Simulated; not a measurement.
Values are calculated unless marked as measured or tabulated.
The berkelium ion Bk+, configuration [Rn] 5f7 6d1 7s2 (not the ground configuration).

Code: a radial shooting solver on a logarithmic mesh with Libxc functionals. Model: scalar-relativistic Kohn-Sham, LDA (Slater exchange, Perdew-Wang correlation), spin-polarised, spherical densities, finite nucleus; open shells are filled with parallel spins first (spin-orbit coupling, left out, can overturn this in heavy ions); Fermi nuclear charge, rms radius 5.82 fm (estimated from 0.836 A^(1/3) + 0.57 fm).

Energy parts (hartree):
part                       energy
total                 -32032.2319
kinetic                38509.0507
electron-nucleus      -81816.7719
Hartree                11779.4136
exchange-correlation    -503.9243

Orbitals (lengths in bohr, moments of r in powers of bohr; r(max) is where P^2 peaks):
1s down: occ. 1; eigenvalue (hartree) -4850.183; <r^4> 1.474e-07; <1/r> 135.1; r(max) 0.007367
1s up: occ. 1; eigenvalue (hartree) -4850.183; <r^4> 1.474e-07; <1/r> 135.1; r(max) 0.007367
2s up: occ. 1; eigenvalue (hartree) -926.3835; <r^4> 0.00001964; <1/r> 31.90; r(max) 0.04447
2s down: occ. 1; eigenvalue (hartree) -926.3808; <r^4> 0.00001964; <1/r> 31.90; r(max) 0.04447
2p up: occ. 3; eigenvalue (hartree) -755.3564; <r^4> 0.00001888; <1/r> 25.85; r(max) 0.03858
2p down: occ. 3; eigenvalue (hartree) -755.3539; <r^4> 0.00001888; <1/r> 25.85; r(max) 0.03858
3s up: occ. 1; eigenvalue (hartree) -238.3522; <r^4> 0.0006908; <1/r> 11.70; r(max) 0.1263
3s down: occ. 1; eigenvalue (hartree) -238.3184; <r^4> 0.0006907; <1/r> 11.70; r(max) 0.1263
3p up: occ. 3; eigenvalue (hartree) -191.4550; <r^4> 0.0008579; <1/r> 10.02; r(max) 0.1304
3p down: occ. 3; eigenvalue (hartree) -191.4199; <r^4> 0.0008578; <1/r> 10.02; r(max) 0.1304
3d up: occ. 5; eigenvalue (hartree) -153.8766; <r^4> 0.0006670; <1/r> 9.235; r(max) 0.1068
3d down: occ. 5; eigenvalue (hartree) -153.8478; <r^4> 0.0006669; <1/r> 9.235; r(max) 0.1068
4s up: occ. 1; eigenvalue (hartree) -63.03139; <r^4> 0.01359; <1/r> 5.127; r(max) 0.2804
4s down: occ. 1; eigenvalue (hartree) -63.00614; <r^4> 0.01358; <1/r> 5.127; r(max) 0.2804
4p up: occ. 3; eigenvalue (hartree) -47.73549; <r^4> 0.01938; <1/r> 4.446; r(max) 0.3022
4p down: occ. 3; eigenvalue (hartree) -47.71196; <r^4> 0.01937; <1/r> 4.446; r(max) 0.3023
4d up: occ. 5; eigenvalue (hartree) -33.45102; <r^4> 0.02396; <1/r> 4.015; r(max) 0.3048
4d down: occ. 5; eigenvalue (hartree) -33.42505; <r^4> 0.02391; <1/r> 4.015; r(max) 0.3048
4f up: occ. 7; eigenvalue (hartree) -18.72653; <r^4> 0.02532; <1/r> 3.677; r(max) 0.2616
4f down: occ. 7; eigenvalue (hartree) -18.69065; <r^4> 0.02521; <1/r> 3.678; r(max) 0.2617
5s up: occ. 1; eigenvalue (hartree) -14.87352; <r^4> 0.2278; <1/r> 2.357; r(max) 0.5742
5s down: occ. 1; eigenvalue (hartree) -14.76419; <r^4> 0.2257; <1/r> 2.365; r(max) 0.5734
5p up: occ. 3; eigenvalue (hartree) -10.00690; <r^4> 0.3806; <1/r> 2.017; r(max) 0.6408
5p down: occ. 3; eigenvalue (hartree) -9.87208; <r^4> 0.3770; <1/r> 2.024; r(max) 0.6395
5d up: occ. 5; eigenvalue (hartree) -5.18856; <r^4> 0.7358; <1/r> 1.692; r(max) 0.7173
5d down: occ. 5; eigenvalue (hartree) -5.03367; <r^4> 0.7322; <1/r> 1.698; r(max) 0.7151
6s up: occ. 1; eigenvalue (hartree) -2.61662; <r^4> 5.037; <1/r> 1.024; r(max) 1.197
6s down: occ. 1; eigenvalue (hartree) -2.47412; <r^4> 5.251; <1/r> 1.013; r(max) 1.201
6p up: occ. 3; eigenvalue (hartree) -1.41295; <r^4> 12.34; <1/r> 0.8102; r(max) 1.432
6p down: occ. 3; eigenvalue (hartree) -1.30288; <r^4> 13.42; <1/r> 0.7939; r(max) 1.445
5f up: occ. 7; eigenvalue (hartree) -0.78798; <r^4> 4.586; <1/r> 1.171; r(max) 0.8838
5f down: occ. 0; eigenvalue (hartree) -0.63469; <r^4> 5.490; <1/r> 1.155; r(max) 0.8826
7s up: occ. 1; eigenvalue (hartree) -0.43713; <r^4> 205.6; <1/r> 0.3855; r(max) 2.893
7s down: occ. 1; eigenvalue (hartree) -0.40666; <r^4> 237.3; <1/r> 0.3713; r(max) 2.981
6d up: occ. 1; eigenvalue (hartree) -0.39383; <r^4> 88.33; <1/r> 0.5118; r(max) 2.013
6d down: occ. 0; eigenvalue (hartree) -0.33966; <r^4> 116.8; <1/r> 0.4813; r(max) 2.092

The highest occupied level is 6d up at -10.717 eV. The configuration is held as typed, so some empty levels lie below it. Summed over all electrons, <r^2> = 78.96 bohr^2, which gives a Langevin (diamagnetic) susceptibility term of -62.5 x 10^-6 cm^3/mol. The spin density at the nucleus is -1.22 e/bohr^3 (1s 0.02, 2s -5.69, 3s -22.61, 4s 16.48, 5s -86.98, 6s 65.53, 7s 32.05).

The calculation behind this needed 0.33 s of wall time on one thread (processor not recorded).
